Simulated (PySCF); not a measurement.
C7H8Si, SMILES `C[Si]c1ccccc1` (charge 0, multiplicity 3)

Computed with ωB97X-D3(BJ)/def2-TZVP // PBE0-D3(BJ)/def2-SVP (PySCF 2.14.0).

- highest occupied spin orbital: -6.55 eV
- dipole moment: 0.76 D
- total energy: -561.2224 Ha
- cost: roughly 16 core-minutes

```xyz
16

C     -3.2567     0.0609     0.0654
Si    -1.8566    -1.1847    -0.1841
C     -0.1090    -0.5643    -0.1812
C      0.1467     0.8108     0.0028
C      1.4505     1.2982     0.0085
C      2.5292     0.4310    -0.1684
C      2.2920    -0.9330    -0.3518
C      0.9920    -1.4258    -0.3583
H     -3.2509     0.8198    -0.7336
H     -3.1621     0.5638     1.0413
H     -4.2280    -0.4544     0.0397
H     -0.6822     1.5105     0.1436
H      1.6259     2.3675     0.1526
H      3.5514     0.8163    -0.1634
H      3.1312    -1.6194    -0.4911
H      0.8266    -2.4972    -0.5032
```
Charge 0, spin multiplicity 3.
